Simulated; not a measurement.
Results at the PBE0-D4/def2-TZVP geometry: size of the dipole moment (PBE/def2-TZVPP) 2.04 D; HOMO–LUMO gap (B3LYP/def2-TZVPP) 4.97 eV; HOMO energy (PBE/def2-TZVPP) -5.92 eV.

Each molecule was computed in one conformer, which needn't be the lowest.

Task: Which molecule gave them?
A. `C/N=C\C=N\C`
B. `O=CCC(=O)c1ccccc1`
C. `CC(=O)CC(=O)C(F)(F)F`
D. `O=C(/C=C(\O)c1ccccc1)C(F)(F)F`

Result: B. The others give `CC(=O)CC(=O)C(F)(F)F`: 4.54, 5.73, -6.32; `C/N=C\C=N\C`: 2.66, 5.04, -5.55; `O=C(/C=C(\O)c1ccccc1)C(F)(F)F`: 7.16, 4.64, -5.95.

B3LYP here is the variant with VWN-RPA as its local correlation; programs differ in this.

Wall-clock times of runs on species here: PBE0-D4/def2-TZVP vibrational analysis (2 runs), 2.7 to 3.2 min each. They ran on 2 to 4 threads of AMD EPYC 7R13 or Arm Neoverse V2, plus one NVIDIA H100 GPU for one of the runs. Shared hosts and GPUs; development build.
